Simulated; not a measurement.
Breaking the Sn1–H2 bond in H2OSn (SMILES [OH][SnH]) (multiplicity 1 held, fragments rigid). Energies count from the point at 1.803 Å.
Geometry at that point (charge 0, multiplicity 1):
```xyz
4

Sn    -0.184    -0.150     0.195
H     -1.455     0.015    -1.072
O      1.215     0.799    -0.869
H      0.926     1.103    -1.736
```

Restricted levels (R-, RO-) in cc, def2 and unpolarised 6-31G sets keep to the state of the molecule at rest. Unrestricted levels (U-) break spin symmetry where that is lower. Levels need not reach the same state.

Frozen-core correlation. Filled d and f shells under p-block atoms count as core.

Run with an electronic-structure code (Gaussian basis) for Hartree–Fock, density functionals and correlated methods.  In def2 rows elements past Kr take small-core potentials, without spin–orbit coupling.

Question: One of these levels gives 46.20 kcal/mol for the energy at R = 5.769 Å. Which?
A. U-HF/def2-TZVPP
B. R-CCSD/def2-TZVPP
C. R-B3LYP/def2-TZVPP
D. U-r2SCAN/def2-TZVPP

Answer: A, U-HF/def2-TZVPP. The others give 64.95 (U-r2SCAN/def2-TZVPP), 93.99 (R-B3LYP/def2-TZVPP), 74.04 (R-CCSD/def2-TZVPP). With the bond stretched this far, restricted CCSD ends too high, as does restricted B3LYP: that is a failure of these methods on a closed-shell determinant, not the bond's true energy.

Doubts at one or more of the structures used: a spin-contaminated determinant (U-HF/def2-TZVPP, U-r2SCAN/def2-TZVPP); a restricted determinant that unrestricted orbitals would lower (R-B3LYP/def2-TZVPP, R-CCSD/def2-TZVPP); other coupled-cluster roots lie near (R-CCSD/def2-TZVPP); T1 above 0.05 (R-CCSD/def2-TZVPP).

The program is an electronic-structure code.
